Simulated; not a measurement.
Al(H)(Cl)2(HOMe) (CH₅AlCl₂O), SMILES CO.[Cl][AlH][Cl] (of its parts, which are bonded in the computed structure), neutral, multiplicity 1.

Geometry: B3LYP-D3(BJ)/def2-SVP. The structure was generated by enumeration; whether it is a known compound was not checked.

Two levels are set side by side: PBE/def2-SVPD and PBE0/def2-SVPD. Energy differences of separate SCF runs at the same geometry; the states with an electron removed or added have multiplicity 2 and 2. Differences are taken from unrounded values.

```json
[
 {"quantity": "vertical ionisation energy (eV)", "PBE0": "10.59"},
 {"quantity": "vertical singlet–triplet gap (eV)", "PBE0": "6.94"}
]
```

Problem. What does PBE give, and how far is it from PBE0? (The exact figures need the calculation; the answer reports its results.)

Solution. 
| quantity | PBE | PBE minus PBE0 |
|---|---|---|
| vertical ionisation energy (eV) | 10.11 | -0.47 |
| vertical singlet–triplet gap (eV) | 6.41 | -0.54 |
